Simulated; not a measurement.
`[CH2][SiH](O)F` radical, relaxed with UKS PBE0-D4/def2-TZVP from a PBE-D4/def2-SVP geometry. The force threshold is 0.005 eV/Å; the program also tests the step.

The species carries charge 0 and has multiplicity 2.

Start:

```xyz
8

C     0.221    1.089   -0.641
Si   -0.404   -0.531   -0.005
O     0.063   -0.813    1.574
F     0.203   -1.688   -0.998
H     0.820    1.181   -1.563
H    -0.008    2.045   -0.138
H    -1.892   -0.666    0.006
H     0.997   -0.617    1.766
```

```csv
step,energy (eV),largest force (eV/Å),largest move (Å)
1,-13738.8556,0.925,0.000
2,-13738.9094,0.611,0.024
3,-13738.9282,0.082,0.024
4,-13738.9290,0.072,0.012
5,-13738.9301,0.040,0.024
6,-13738.9302,0.041,0.034
7,-13738.9304,0.005,0.011
8,-13738.9304,0.009,0.005
9,-13738.9305,0.010,0.011
10,-13738.9305,0.007,0.018
11 (rejected),-13738.9305,0.009,0.007
12 (rejected),-13738.9305,0.018,0.003
13,-13738.9305,0.002,0.002
```

End:

```xyz
8

C     0.222    1.080   -0.641
Si   -0.385   -0.527   -0.006
O     0.051   -0.793    1.545
F     0.220   -1.655   -0.963
H     0.714    1.182   -1.603
H     0.070    2.012   -0.104
H    -1.854   -0.670   -0.022
H     0.962   -0.629    1.795
```

Hardware: 4 threads of a server CPU on a shared host. Wall time 35 s, peak host memory 0.38 GiB.
